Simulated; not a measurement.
Values are calculated unless marked as measured or tabulated.
F3+, configuration 1s1 2s2 2p2 3s1 (not the ground configuration).

Level of theory: non-relativistic Kohn-Sham, LDA (Slater exchange, Perdew-Zunger correlation), spin-polarised, spherical densities, point nucleus; open shells are filled with parallel spins first (a radial shooting solver on a logarithmic mesh with Libxc functionals).

Energy parts (Ry):
total: -135.26688
kinetic: 134.85665
electron-nucleus: -301.71617
Hartree: 43.82468
exchange-correlation: -12.23204

Orbitals (lengths in bohr, moments of r in powers of bohr; <r^-3> diverges for s and p1/2; r(90%) holds 90 % of the orbital's charge):
| orbital | occ. | eigenvalue (Ry) | r(90%) | <r> | <r^-3> | <r^2> |
|---|---|---|---|---|---|---|
| 1s up | 1 | -62.21013 | 0.303 | 0.1703 | - | 0.03889 |
| 1s down | 0 | -58.17660 | 0.310 | 0.1737 | - | 0.04062 |
| 2s up | 1 | -8.39647 | 1.24 | 0.7960 | - | 0.7487 |
| 2s down | 1 | -7.73083 | 1.28 | 0.8271 | - | 0.8082 |
| 2p up | 2 | -7.30616 | 1.16 | 0.7064 | 18.07 | 0.6153 |
| 2p down | 0 | -6.51941 | 1.24 | 0.7521 | 15.11 | 0.6969 |
| 3s up | 1 | -2.43311 | 3.27 | 2.240 | - | 5.695 |
| 3s down | 0 | -2.18508 | 3.43 | 2.340 | - | 6.236 |
| 3p up | 0 | -2.12418 | 3.39 | 2.284 | 2.785 | 5.985 |
| 3p down | 0 | -1.87358 | 3.62 | 2.427 | 2.404 | 6.788 |
| 4s up | 0 | -1.04622 | 6.42 | 4.522 | - | 23.03 |
| 4s down | 0 | -0.97740 | 6.79 | 4.787 | - | 25.79 |

The highest occupied level is 3s up at -33.104 eV. The configuration is held as typed, so some empty levels lie below it. Summed over all electrons, <r^2> = 8.522 bohr^2, which gives a Langevin (diamagnetic) susceptibility term of -6.75 x 10^-6 cm^3/mol. The density falls to 0.001 e/bohr^3 at r = 3.40 bohr. The spin density at the nucleus is 230.5 e/bohr^3 (1s 225.7, 2s 1.5, 3s 3.2), a Fermi contact field of 1.21e+04 T. The electron density at the nucleus is 266.1 e/bohr^3. Spin moment in Bohr magnetons: 4.

The calculation behind this needed 0.1 s of wall time on one thread (processor not recorded).
